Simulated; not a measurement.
Reactions of CH₉GeNSi (`[SiH3]N[CH2][GeH3]`).

Program: an electronic-structure code. Geometries: PBE0-D4/def2-TZVP. ΔE: electronic, gas phase. CCSD(T)/CBS is the MP2 limit (def2-TZVPP, def2-QZVPP) plus CCSD(T) − MP2 in def2-TZVPP, frozen cores. This one scheme is used for every species, atoms too. No spin–orbit coupling; open shells (•) take unrestricted orbitals. Spin–orbit coupling would lower the free atoms: a little for C, Si; clearly for Ge. For Ge outer-core shells are correlated without core-valence functions, so the limit isn't a true one: a few kJ/mol of doubt a bond, and 10 to 20 or more in all where bonds break to atoms. Scalar relativity is left out up to krypton. Each species was taken in one conformer, which may not be the lowest.

(1) Order these by ΔE at CCSD(T)/CBS, lowest first. (Estimate.)
A. `[SiH3]N[CH2][GeH3]` → `[CH2]` (triplet) + `[SiH3][NH][GeH3]`
B. `[SiH3]N[CH2][GeH3]` + `BNC` → `B[N](C)[GeH3]` + `CN[SiH3]`
C. `[SiH3]N[CH2][GeH3]` → `[GeH2]` + `CN[SiH3]`
D. `[SiH3]N[CH2][GeH3]` + `N=C=S` → `S=C=[N][GeH3]` + `CN[SiH3]`
E. `[SiH3]N[CH2][GeH3]` → `C[SiH2][NH][GeH3]`
F. `[SiH3]N[CH2][GeH3]` → C• + Ge• + 9 H• + N• + Si•
G. `[SiH3]N[CH2][GeH3]` + `CC` → `C[CH2][GeH3]` + `CN[SiH3]`
H. `[SiH3]N[CH2][GeH3]` + `CC(=O)O` → `CC(=O)[O][GeH3]` + `CN[SiH3]`

Largest T1 diagnostic: 0.019, for `N=C=S`.

## Answers

(1) E (-117.6 kJ/mol), D (-70.8 kJ/mol), H (-53.4 kJ/mol), B (-20.0 kJ/mol), G (-2.8 kJ/mol), C (+149.1 kJ/mol), A (+364.6 kJ/mol), F (+4114.1 kJ/mol).

Wall times of runs on species here (3 to 13 atoms): PBE0-D4/def2-TZVPP single point (14 runs), 0.5 to 5.5 s each on 2 to 4 threads; PBE0-D4/def2-TZVP vibrational analysis (14 runs), 1.9 s to 3.2 min each on 2 to 4 threads, plus one NVIDIA H100 GPU for one of the runs. They ran on various AMD EPYC and Arm Neoverse processors (where recorded). Some hosts and some GPUs were shared with other jobs. The program was a development build.
